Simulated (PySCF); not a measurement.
Point groups of optimised structures. Level of theory: PySCF, PBE0-D3(BJ)/def2-SVP geometry optimisation, gas phase. The symmetry is that of the one conformer found, every atom within 0.08 Å of its image; none is proved a minimum here.

(1) `[Br:1][c:2]1[cH:3][n:4][c:5]2[cH:6][n:7][cH:8][cH:9][n:10]12`: symmetry, top, dipole?

(2) `[GeH4]`: symmetry, top, dipole?

(3) `[AlH2:1][c:2]1[cH:3][cH:4][cH:5][o:6]1`: symmetry, top, dipole?

(4) Ga(CNMe)H3 (`[H][Ga]([H])([H])<-[C-]#[N+]C`): symmetry, top, dipole?

## Answers

(1) Cs; asymmetric top; symmetry number 1; 2 operations, which sort the 14 atoms into 14 sets; dipole 2.66 D, in the ab plane, which is the mirror; A, B, C = 2280, 640.6, 500.1 MHz; heavy atoms equivalent by symmetry: none.

(2) Td; spherical top; symmetry number 12; 24 operations, which sort the 5 atoms into 2 sets; dipole forbidden by symmetry (computed 0.00 D); A, B, C = 79620, 79603, 79558 MHz.

(3) Cs; near-prolate asymmetric top; symmetry number 1; 2 operations, which sort the 11 atoms into 10 sets; dipole 0.84 D, in the ab plane, which is the mirror; A, B, C = 8755, 1938, 1625 MHz; heavy atoms equivalent by symmetry: none.

(4) C3v; prolate symmetric top; symmetry number 3; 6 operations, which sort the 10 atoms into 6 sets; dipole 7.58 D, along the axis; A, B, C = 47615, 1356, 1356 MHz.

Run times: 4 timed runs behind this (PBE0-D3(BJ)/def2-SVP geometry optimisation; inputs of 5 to 14 atoms) took 5.1 s to 2.1 min of wall time each, on one thread of Arm Neoverse N1 or Intel Xeon at 2.5 GHz (where recorded). Some hosts were shared with other jobs.
